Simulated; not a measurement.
Results of a calculation; reference values are marked as such.
Exchange energies: the exact (Fock) value of the Kohn-Sham orbitals and density-functional approximations, as 100 (|E| - |E exact|)/|E exact|, negative where the magnitude is too small. Species: Lr+ [Rn] 5f14 7s2; Be+ [He] 2s1; Ca+ [Ar] 4s1; Cr [Ar] 3d5 4s1. Code: a radial shooting solver on a logarithmic mesh with Libxc functionals. Model: non-relativistic Kohn-Sham, r2SCAN, spin-polarised, spherical densities, point nucleus; meta-GGA in the generalised Kohn-Sham scheme. Every spin shell is full or empty, so the densities are truly spherical. Functionals are evaluated on that one density, not self-consistently.

[
 {"functional": "exact (hartree)", "Lr+": "-519.692", "Be+": "-2.50280", "Ca+": "-35.0988", "Cr": "-47.6742"},
 {"functional": "LDA", "Lr+": "-3.36", "Be+": "-13.46", "Ca+": "-7.42", "Cr": "-6.46"},
 {"functional": "B88", "Lr+": "+0.08", "Be+": "-0.29", "Ca+": "-0.03", "Cr": "+0.31"},
 {"functional": "PW91", "Lr+": "+0.06", "Be+": "-0.96", "Ca+": "-0.12", "Cr": "+0.24"},
 {"functional": "OPTX", "Lr+": "+2.21", "Be+": "-0.09", "Ca+": "+0.14", "Cr": "+0.66"},
 {"functional": "AM05", "Lr+": "-3.21", "Be+": "-10.47", "Ca+": "-6.57", "Cr": "-5.77"},
 {"functional": "SOGGA", "Lr+": "-1.60", "Be+": "-5.80", "Ca+": "-3.34", "Cr": "-2.76"},
 {"functional": "B86b", "Lr+": "0.00", "Be+": "-0.37", "Ca+": "+0.05", "Cr": "+0.36"},
 {"functional": "EV93", "Lr+": "-0.54", "Be+": "+4.54", "Ca+": "+0.85", "Cr": "+0.79"},
 {"functional": "TPSS", "Lr+": "-0.46", "Be+": "+0.37", "Ca+": "+0.14", "Cr": "+0.35"},
 {"functional": "revTPSS", "Lr+": "-0.86", "Be+": "+0.26", "Ca+": "-0.57", "Cr": "-0.39"},
 {"functional": "SCAN", "Lr+": "+0.01", "Be+": "+0.01", "Ca+": "+0.28", "Cr": "+0.49"},
 {"functional": "Tao-Mo", "Lr+": "-0.80", "Be+": "+0.52", "Ca+": "-0.25", "Cr": "-0.14"},
 {"functional": "TASK", "Lr+": "-1.64", "Be+": "-1.12", "Ca+": "-3.00", "Cr": "-2.63"},
 {"functional": "MVS", "Lr+": "+0.05", "Be+": "-0.07", "Ca+": "-0.19", "Cr": "+0.11"}
]

Cost: 4 timed runs behind this needed 0.16 to 0.48 s of wall time each, on one thread (processor not recorded).
